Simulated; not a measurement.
A set of 12 reactions (ligand exchange), with CCSD(T)/CBS values in kJ/mol:

| reaction | ΔE |
| --- | --- |
| `PSC=[Se]` + `CNC` → `CN(C)P` + `SC=[Se]` | 22.1 |
| `C[O][GeH]([NH]C(C)C)[O]C` + HCl → `C[O][GeH]([Cl])[O]C` + `CC(C)N` | -70.0 |
| `NC(=O)[SiH2]CCl` + PH₃ → `P[SiH2]CCl` + `NC=O` | -36.0 |
| `OB(O)CF` + CH₃SH → `CSB(O)CF` + H₂O | 47.7 |
| `C[SiH](Cl)[SbH2]` + `C=C=N` → `C=C=[N][SbH2]` + `C[SiH2]Cl` | 30.5 |
| `O[Si](O)(O)O[SiH2]F` + `CO[SiH](C)O` → `CO[SiH](C)O[Si](O)(O)O` + `O[SiH2]F` | -5.1 |
| `C[SiH](N)N` + HBr → `C[SiH](N)Br` + NH₃ | -54.1 |
| `S[Si](Cl)(Cl)Cl` + H₂S → `S[Si](S)(Cl)Cl` + HCl | 31.8 |
| `CO[SiH](F)SC` + NH₃ → `CS[SiH](N)F` + CH₃OH | 44.3 |
| `S[Si]Cl` + CH₃SH → `CS[Si]S` + HCl | 24.7 |
| `[CH3][GeH2][CH2][AlH2]` + H–F → `[F][AlH2]` + `[CH3][GeH2][CH3]` | -179.3 |
| `N[SiH2]C[SiH2]N` + `N[SiH](N)O` → `N[SiH2]N[SiH](N)O` + `C[SiH2]N` | -67.2 |

Gas-phase electronic energies from the program, PBE0-D4/def2-TZVP geometries. CCSD(T)/CBS is the MP2 limit (def2-TZVPP, def2-QZVPP) plus CCSD(T) − MP2 in def2-TZVPP, frozen cores. Small cases extrapolate CCSD(T) itself. Functionals use def2-TZVPP. B3LYP here is the variant with VWN-RPA as its local correlation; programs differ in this. Elements past krypton have def2 core potentials. For Br, Ge, Sb, Se outer-core shells are correlated without core-valence functions, which leaves a few kJ/mol of doubt a bond. Scalar relativity is left out up to krypton. Each species was taken in one conformer, which may not be the lowest.

Question: Give the mean, mean absolute and largest difference (level minus CCSD(T)/CBS, kJ/mol) for: PBE0-D4, ωB97X-V, ωB97M-V, B2PLYP, PBE, r2SCAN, PBE0, B3LYP, HF/def2-TZVPP, MP2/def2-TZVPP, CCSD(T)/def2-TZVPP, HF/def2-QZVPP, MP2/def2-QZVPP, HF/CBS(def2). (Estimate.)

Answer: The calculation gave: 
```tsv
level	mean	mean absolute	largest
PBE0-D4	-0.2	4.5	10.0
ωB97X-V	-0.4	3.2	-6.4
ωB97M-V	0.5	3.0	7.0
B2PLYP	-1.3	5.4	-16.3
PBE	-0.4	4.5	-13.2
r2SCAN	-0.9	2.6	-12.1
PBE0	-0.3	4.4	-12.9
B3LYP	-0.9	7.9	-21.2
HF/def2-TZVPP	-1.6	12.8	-36.5
MP2/def2-TZVPP	-1.5	1.8	-7.3
CCSD(T)/def2-TZVPP	0.3	2.4	-5.2
HF/def2-QZVPP	-1.7	13.7	-39.0
MP2/def2-QZVPP	-1.7	1.8	-5.1
HF/CBS(def2)	-1.7	13.8	-39.3
```

The largest T1 diagnostic in the set is 0.017, for `SC=[Se]` (customary mark 0.02).

CCSD(T)/CBS is a level of theory with its own doubt, and the functionals carry their triple-zeta basis error, so these figures describe this set and don't rank the functionals.

Wall times of runs on species here (2 to 24 atoms): PBE0-D4/def2-TZVPP single point (44 runs), 0.15 to 20 s each on 2 to 6 threads, plus one NVIDIA H100 GPU for 9 of the runs; wB97M-V/def2-TZVPP single point (44 runs), 0.55 to 22 s each on 2 to 6 threads, plus one NVIDIA H100 GPU for 9 of the runs; CCSD(T)/def2-TZVPP single point (44 runs), 0.25 s to 7 min each on 2 to 6 threads, plus one NVIDIA H100 GPU for 12 of the runs; PBE0-D4/def2-TZVP vibrational analysis (30 runs), 0.8 s to 4.2 min each on 2 to 4 threads. They ran on various AMD EPYC, Arm Neoverse and Intel Xeon processors (where recorded). Some hosts and some GPUs were shared, so the times are rough. The program was a development build.
